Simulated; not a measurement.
A nudged elastic band was laid between two geometries of F2H2OSi + H4Si (11 atoms, charge 0, multiplicity 1).

These are results of an electronic-structure code, RKS BHLYP-D4/def2-SVP, not measurements.

```
movable images  : 7
climbing image  : yes
spring          : 5.0 eV/Å²
optimiser       : quadratic models (default)
start path      : through a guess of the saddle point
force threshold : 0.03 eV/Å
iteration limit : 60
end points      : relaxed
```

Image 0:

```xyz
11
Properties=species:S:1:pos:R:3
Si -0.403 0.511 -0.058
H -0.593 1.083 1.263
F 1.100 0.728 -0.553
F -1.312 1.262 -1.137
O -0.769 -1.071 -0.027
H -0.800 -1.591 -0.826
Si 1.600 -2.552 1.452
H 0.447 -3.477 1.472
H 1.965 -2.227 0.056
H 2.755 -3.205 2.113
H 1.270 -1.310 2.187
```

Image 8:

```xyz
11
Properties=species:S:1:pos:R:3
Si 0.256 -0.611 -0.424
H -0.016 0.122 2.838
F 1.232 0.168 -1.437
F -0.364 0.558 0.495
O -0.938 -1.333 -1.262
H -1.500 -0.837 -1.853
Si 1.418 -2.178 0.833
H 0.483 -2.858 1.755
H 2.023 -3.165 -0.089
H 2.483 -1.496 1.602
H 0.179 -0.216 3.483
```

(1) Which bonds break or form, and what moves?

(2) What energy profile does the band end with?

(3) What is the geometry of the highest image?

The band took 57 iterations and of the order of 40 core-minutes.

Answers

(1) Bonds broken: Si1–H2, Si7–H11. Bonds formed: Si1–Si7, H2–H11. F2H2OSi + H4Si becomes F2H4OSi2 + H2.

(2) The forces met the threshold. The highest image is number 4 of 0 to 8, 3.64 eV above the first end and 3.16 eV above the last; the last end lies 0.48 eV above the first. Neighbouring images differ by up to 3.1 eV, so the band resolves the path poorly. A vibrational analysis at the climbing image gives one clearly imaginary mode, 1465i cm⁻¹: a first-order saddle point. The orbitals stay closed-shell, which can raise the energy where a bond breaks towards radicals; this wasn't checked here.

| image | path coordinate (Å) | energy (eV) | Si1–H2 (Å) | Si7–H11 (Å) | Si1–Si7 (Å) |
| --- | --- | --- | --- | --- | --- |
| 0 | 0.00 | 0.00 | 1.45 | 1.48 | 3.96 |
| 1 | 1.06 | 0.01 | 1.45 | 1.48 | 3.91 |
| 2 | 2.13 | 0.06 | 1.45 | 1.48 | 3.71 |
| 3 | 3.19 | 0.57 | 1.46 | 1.48 | 3.21 |
| 4 | 4.26 | 3.64 | 1.71 | 1.99 | 2.61 |
| 5 | 5.41 | 1.42 | 2.43 | 2.51 | 2.36 |
| 6 | 6.56 | 0.67 | 2.97 | 3.04 | 2.33 |
| 7 | 7.71 | 0.56 | 3.34 | 3.46 | 2.33 |
| 8 | 8.87 | 0.48 | 3.36 | 3.52 | 2.32 |

(3) 
```xyz
11
Properties=species:S:1:pos:R:3:forces:R:3
Si 0.037 -0.109 0.128 0.00 0.00 0.00
H -0.454 0.146 1.741 0.00 0.00 0.00
F 1.484 0.301 -0.445 0.00 0.00 0.00
F -0.687 1.311 -0.087 0.00 0.00 0.00
O -0.966 -1.095 -0.683 0.00 0.00 0.00
H -0.690 -1.979 -0.905 0.00 0.00 0.00
Si 1.381 -2.126 1.099 0.00 0.00 0.00
H 0.672 -3.081 1.993 0.00 0.00 0.00
H 1.585 -2.809 -0.208 0.00 0.00 0.00
H 2.698 -1.791 1.686 0.00 0.00 0.00
H 0.198 -0.615 1.621 0.00 0.00 0.00
```

The run took 9.8 min on 4 threads of Arm Neoverse V1 (shared host), peak memory 0.28 GiB.
